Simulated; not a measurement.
Compare A (`C#C[CH](O)[GeH3]`) with its isomer B (`[CH3][GeH]1[CH]=[C]1O`).

Program: an electronic-structure code. Geometries: PBE0-D4/def2-TZVP. ΔE: electronic, gas phase. CCSD(T)/CBS is the MP2 limit (def2-TZVPP, def2-QZVPP) plus CCSD(T) − MP2 in def2-TZVPP, frozen cores. Functionals use def2-TZVPP. B3LYP here is the variant with VWN-RPA as its local correlation; programs differ in this. For Ge outer-core shells are correlated without core-valence functions, which leaves a few kJ/mol of doubt a bond. Scalar relativity is left out up to krypton. Each species was taken in one conformer, which may not be the lowest.

A:

```xyz
11

C     0.3162   -1.6536   -1.7219
C     0.3859   -1.0726   -0.6716
C     0.4482   -0.3015    0.5514
O     1.6875    0.3641    0.7365
Ge   -1.0660    1.0028    0.6021
H     0.2599   -2.1849   -2.6425
H     0.3324   -0.9665    1.4113
H     1.9206    0.7922   -0.0927
H    -0.8294    2.0157   -0.5303
H    -2.4085    0.2839    0.3973
H    -1.0467    1.7204    1.9604
```

B:

Z-matrix (Å, degrees):
```
C
Ge 1 1.947
H 1 1.091 2 110.2
H 1 1.090 2 109.3 3 -120.0
H 1 1.091 2 110.4 3 119.9
C 2 1.919 1 121.9 3 95.2
C 2 1.901 1 121.9 3 143.6
H 2 1.539 1 113.7 3 -60.9
H 6 1.084 2 152.8 1 -77.3
O 7 1.336 2 150.8 1 76.7
H 10 0.967 7 108.9 2 179.6
```

Task: Which is lower in electronic energy at CCSD(T)/CBS, and by how much? (Estimate.)

Result: the program gave: B, by 37.9 kJ/mol.

Task: Give E(B) − E(A) in kJ/mol with r2SCAN-D4, CCSD/def2-TZVPP, PBE0-D4, B3LYP-D4, MP2/def2-TZVPP, B3LYP, B2PLYP. (Best estimate.)

Result: Computed: r2SCAN-D4 -51.4, CCSD/def2-TZVPP -31.3, PBE0-D4 -56.9, B3LYP-D4 -31.2, MP2/def2-TZVPP -40.2, B3LYP -32.6, B2PLYP -33.2. None reverses the order clearly.

Largest T1 diagnostic: 0.012.

In def2-TZVPP, CCSD(T) changes the Hartree–Fock value by −26.0 kJ/mol (the triples alone add −4.7 kJ/mol) and MP2 changes it by −30.2 kJ/mol.

Wall times of runs on species here (11 atoms): PBE0-D4/def2-TZVPP single point (2 runs), 3.3 to 3.4 s each; B3LYP-D4/def2-TZVPP single point (2 runs), 5 to 5.5 s each; r2SCAN-D4/def2-TZVPP single point (2 runs), 5 to 5.5 s each; MP2/def2-QZVPP single point (2 runs), 28 to 29 s each; PBE0-D4/def2-TZVP relaxation (2 runs), 30 to 44 s each; CCSD(T)/def2-TZVPP single point (2 runs), 4 to 4.1 min each. They ran on 4 threads of Arm Neoverse V1. The hosts were shared with other jobs. The program was a development build.
